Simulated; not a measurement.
Reaction (redistribution): `CB[CH2][AlH2]` + `[CH3][Al]([CH3])[CH2]Cl` → `[CH3][Al]([AlH2])[CH2]Cl` + `CBCC`

Isolated molecules relaxed with PBE0-D4/def2-TZVP; ΔE leaves out vibrations. CCSD(T)/CBS is the MP2 limit (def2-TZVPP, def2-QZVPP) plus CCSD(T) − MP2 in def2-TZVPP, frozen cores. DFT in def2-TZVPP. One conformer a species, not always the lowest. Close contacts that the SMILES don't draw, and that count in the energies: Cl···Al 2.50 Å in `[CH3][Al]([CH3])[CH2]Cl`; Cl···Al 2.50 Å in `[CH3][Al]([AlH2])[CH2]Cl`.

```json
{"species": "`CB[CH2][AlH2]`", "PBE-D4 energy (Eh)": "-348.03901"}
{"species": "`[CH3][Al]([CH3])[CH2]Cl`", "PBE-D4 energy (Eh)": "-821.36030"}
{"species": "`[CH3][Al]([AlH2])[CH2]Cl`", "PBE-D4 energy (Eh)": "-1024.95542"}
{"species": "`CBCC`", "PBE-D4 energy (Eh)": "-144.41519"}
```

Question: Work out ΔE.

Answer: ΔE = (-1024.95542) + (-144.41519) − (-348.03901) − (-821.36030) = 0.02870 Eh = +18.0 kcal/mol. CCSD(T)/CBS gives +19.7 kcal/mol.

Largest T1 diagnostic among the species: 0.011.

In def2-TZVPP, CCSD(T) changes the Hartree–Fock value by +2.8 kcal/mol (the triples alone add +0.6 kcal/mol) and MP2 changes it by +5.8 kcal/mol.

Wall times of runs on species here (12 to 13 atoms): PBE-D4/def2-TZVPP single point (4 runs), 2.7 to 5.5 s each; CCSD(T)/def2-TZVPP single point (4 runs), 3 to 5.4 min each. They ran on 2 to 4 threads of various AMD EPYC and Arm Neoverse processors (where recorded). Some hosts were shared, and the program was a development build.
